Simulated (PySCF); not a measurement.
# Quadrupole couplings in `CC#[N]->[Sn]([Cl])([Cl])([Cl])([Cl])<-[N]#CC`, C$_{4}$H$_{6}$Cl$_{4}$N$_{2}$Sn

Bonds: Sn1-N2, Sn1-N8, Sn1-Cl14, Sn1-Cl15, Sn1-Cl16, Sn1-Cl17, N2-C3, C3-C4, N8-C9, C9-C10. C4 carries H5, H6, H7; C10 carries H11, H12, H13.

Level of theory for the field gradients with picture change: PBE0/pcSseg-1 (x2c-TZVPall-2c with s functions decontracted on Sn, pcSseg-1 with s functions decontracted on Cl), 2c X2C, spin–orbit coupling included (SNSO), isolated molecule, finite nuclei, PBE0-D3(BJ)/def2-SVP geometry (PySCF 2.14.0).

Quadrupole moments (barn): 35Cl -0.08165, 14N 0.02044.

Q: Give Vzz, the asymmetry η and eQq/h.

A: 
```tsv
nucleus	atoms	Vzz (au)	η	eQq/h (MHz)
35Cl	Cl14/Cl15/Cl16/Cl17	2.394	0.18	-45.9
14N	N2/N8	-0.550	0.00	-2.64
```

Q: Where would the pure NQR of 35Cl at Cl14/Cl15/Cl16/Cl17 lie?

A: I = 3/2: ν = ½|eQq/h|(1 + η²/3)^½ = 23 MHz, an estimate for the free molecule; solids mostly lie some per cent lower.

Q: What do the heavy atoms' gradients become without picture change?

A: 
```csv
atoms,with picture change,without
Sn1,3.229,3.559
```

Vzz in au. Without picture change the untransformed operator acts on decoupled orbitals, whose amplitude near the nucleus is too large.

Run time: the PySCF run behind this (17 atoms in its input) took 17 min of wall time on one thread of Arm Neoverse V2, with a peak memory of 2.9 GiB. The host was shared with other jobs, which can slow a run.
